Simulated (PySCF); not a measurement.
Several molecules and their computed UV-vis stick spectra, shuffled. Level of theory: PySCF, TDDFT PBE0/def2-SVPD, vertical, gas phase, core orbitals frozen in the response. Geometries: PBE0-D3(BJ)/def2-SVP; one conformer of each isolated species. Triplets are in the Tamm–Dancoff approximation. Ions are computed without counter-ions or solvent.

A. `C=C[P+]1(C)CC=CC1` ([C7H12P]+)
B. `c1ccc(c2cc[nH]c12)Cl` (C8H6ClN)
C. `BNCC` (C2H8BN)

Lowest singlet levels (six at most, fewer where fewer were computed) with oscillator strengths:

1. 5.09 eV (f 0.000); 6.69 eV (f 0.261); 6.88 eV (f 0.016); 7.01 eV (f 0.029); 7.21 eV (f 0.008); 7.30 eV (f 0.150); T1 4.02 eV
2. 7.19 eV (f 0.008); 7.22 eV (f 0.056); 7.40 eV (f 0.239); 8.20 eV (f 0.007); 8.35 eV (f 0.014); 8.36 eV (f 0.029); T1 5.48 eV
3. 4.74 eV (f 0.126); 4.92 eV (f 0.017); 5.68 eV (f 0.003); 5.89 eV (f 0.000); 6.07 eV (f 0.445); 6.25 eV (f 0.290)

Problem. Match each spectrum to its molecule.

Solution. 1 = A, 2 = C, 3 = B.
- A: S1 at 5.09 eV, HOMO→LUMO (100%); Löwdin shares by element: HOMO carbon 85% or more (atoms not listed hold the other 15%); LUMO carbon 68% or more, phosphorus 13% (atoms not listed hold the other 19%); HOMO -11.66 and LUMO -5.54 eV.
- B: S1 at 4.74 eV, HOMO→LUMO (90%); Löwdin shares by element: HOMO carbon 54% or more (atoms not listed hold the other 46%); LUMO carbon 61% or more (atoms not listed hold the other 39%); HOMO -6.15 and LUMO -0.73 eV; point group Cs, 1 of its 6 listed states under f = 0.0005.
- C: S1 at 7.19 eV, HOMO-1→LUMO (80%), HOMO→LUMO+1 (16%); Löwdin shares by element: HOMO nitrogen 52%, carbon 19%, boron 15%; LUMO boron 48%, hydrogen 23% or more, nitrogen 20%; HOMO -7.90 and LUMO 0.27 eV.

Time and hardware: 3 timed runs behind this (TDDFT PBE0/def2-SVPD; inputs of 12 to 20 atoms) needed 79 s to 4.5 min of wall time each, on one thread of Arm Neoverse N1 or Arm Neoverse V1 (where recorded). Some hosts were shared with other jobs, which can slow a run.
